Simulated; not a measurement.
cis-TcCl(CO)4(PEt3) (C₁₀H₁₅ClO₄PTc), 32 atoms. Hardware: 2 threads of AMD EPYC 7R13 on a shared host and a share (18 GiB) of an NVIDIA H100 80GB HBM3.

In the def2 sets Tc takes a core potential; there is no spin–orbit coupling. Correlated methods freeze 24 core orbitals; core or outer-core shells of Tc are correlated, in sets that lack core-valence functions. Single mean-field runs in def2-TZVP are fitted with def2-universal-jkfit.

Problem. How many basis functions does each of these runs have, and roughly what does it cost? RPA@PBE/def2-SVP, charge 0 singlet, energy, from earlier orbitals; MP2/def2-SVP, charge 0 singlet, energy, from earlier orbitals; r2SCAN-D4/def2-SVP, charge 0 singlet, relaxation, 7 steps; PBE-D4/def2-SVP, charge 0 singlet, energy, from earlier orbitals; PBE0-D4/def2-SVP, charge 0 singlet, energy, from earlier orbitals; HSE06-D4/def2-TZVP, charge 0 singlet, energy, from earlier orbitals; r2SCAN-D4/def2-TZVP, charge 0 singlet, energy, from earlier orbitals; PBE0-D4/def2-TZVP, charge 0 singlet, energy, from earlier orbitals; PBE-D4/def2-TZVP, charge 0 singlet, energy and forces, from earlier orbitals.

Solution. Other jobs shared the machine, so times can vary by a factor of up to 3.

```json
{"run": "PBE-D4/def2-SVP, charge 0 singlet, energy, from earlier orbitals", "functions": "338", "fitting or Cholesky vectors": "3746", "wall time": "2.9 s", "peak host memory (GiB)": "1"}
{"run": "PBE0-D4/def2-SVP, charge 0 singlet, energy, from earlier orbitals", "functions": "338", "fitting or Cholesky vectors": "3796", "wall time": "2.9 s", "peak host memory (GiB)": "1"}
{"run": "MP2/def2-SVP, charge 0 singlet, energy, from earlier orbitals", "functions": "338", "fitting or Cholesky vectors": "3406", "wall time": "3.5 s", "peak host memory (GiB)": "0.97"}
{"run": "r2SCAN-D4/def2-TZVP, charge 0 singlet, energy, from earlier orbitals", "functions": "638", "fitting or Cholesky vectors": "1839", "wall time": "3.8 s", "peak host memory (GiB)": "1.1"}
{"run": "HSE06-D4/def2-TZVP, charge 0 singlet, energy, from earlier orbitals", "functions": "638", "fitting or Cholesky vectors": "1839", "wall time": "4.1 s", "peak host memory (GiB)": "1"}
{"run": "PBE0-D4/def2-TZVP, charge 0 singlet, energy, from earlier orbitals", "functions": "638", "fitting or Cholesky vectors": "1839", "wall time": "5.5 s", "peak host memory (GiB)": "1"}
{"run": "PBE-D4/def2-TZVP, charge 0 singlet, energy and forces, from earlier orbitals", "functions": "638", "fitting or Cholesky vectors": "1839", "wall time": "6.5 s", "peak host memory (GiB)": "1.1"}
{"run": "RPA@PBE/def2-SVP, charge 0 singlet, energy, from earlier orbitals", "functions": "338", "fitting or Cholesky vectors": "3406", "wall time": "6.5 s", "peak host memory (GiB)": "1.8"}
{"run": "r2SCAN-D4/def2-SVP, charge 0 singlet, relaxation, 7 steps", "functions": "338", "fitting or Cholesky vectors": "3746", "wall time": "29 s", "peak host memory (GiB)": "1.1"}
```
